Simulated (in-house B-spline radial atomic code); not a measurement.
Successive ionisation energies of darmstadtium; each step leads to the configuration of the next row (after the last: [Ne] 3s2 3p1). NIST's values go from ground level to ground level; the uncertainty of those that are theory runs from under 0.1 % in few-electron ions to several per cent in heavy many-electron ones. Computed with a radial B-spline atomic code at the basis-set limit: non-relativistic Hartree-Fock, average of the configuration, point nuclei.

This level leaves out relativity, spin-orbit splitting included, which matters for heavy ions.

```tsv
ion	configuration	ionisation energy (eV)	tabulated value (eV)	tabulated kind	computed minus tabulated (eV)	highest orbital	largest mean radius (bohr)
Ds85+	[Ar] 3d7	12390.6	12380	tabulated theory	11	3d	0.13486
Ds86+	[Ar] 3d6	12604.9	12600	tabulated theory	5	3d	0.13443
Ds87+	[Ar] 3d5	?	?	tabulated theory	?	?	?
Ds88+	[Ar] 3d4	13038.0	13500	tabulated theory	-462	3d	0.13356
Ds89+	[Ar] 3d3	13256.7	13700	tabulated theory	-443	3d	0.13313
Ds90+	[Ar] 3d2	13476.9	14000	tabulated theory	-523	3d	0.1327
Ds91+	[Ar] 3d1	13698.6	14200	tabulated theory	-501	3d	0.13227
Ds92+	[Ne] 3s2 3p6	14277.8	14800	tabulated theory	-522	3p	0.13185
Ds93+	[Ne] 3s2 3p5	?	?	tabulated theory	?	?	?
Ds94+	[Ne] 3s2 3p4	?	?	tabulated theory	?	?	?
Ds95+	[Ne] 3s2 3p3	14844.1	15500	tabulated theory	-656	3p	0.13092
Ds96+	[Ne] 3s2 3p2	15034.6	18400	tabulated theory	-3365	3p	0.13061
```

**Question.** Fill in the row of Ds87+.

**Answer.** ionisation energy (eV): 12820.7; tabulated value (eV): 12810; computed minus tabulated (eV): 11; highest orbital: 3d; largest mean radius (bohr): 0.13399.

**Question.** Fill in the row of Ds93+.

**Answer.** ionisation energy (eV): 14465.8; tabulated value (eV): 15000; computed minus tabulated (eV): -534; highest orbital: 3p; largest mean radius (bohr): 0.13154.

**Question.** Fill in the row of Ds94+.

**Answer.** ionisation energy (eV): 14654.5; tabulated value (eV): 15300; computed minus tabulated (eV): -645; highest orbital: 3p; largest mean radius (bohr): 0.13123.

Run times: 13 timed runs behind this took 0.02 to 0.05 s of wall time each (median 0.04 s), on one thread (processor not recorded).
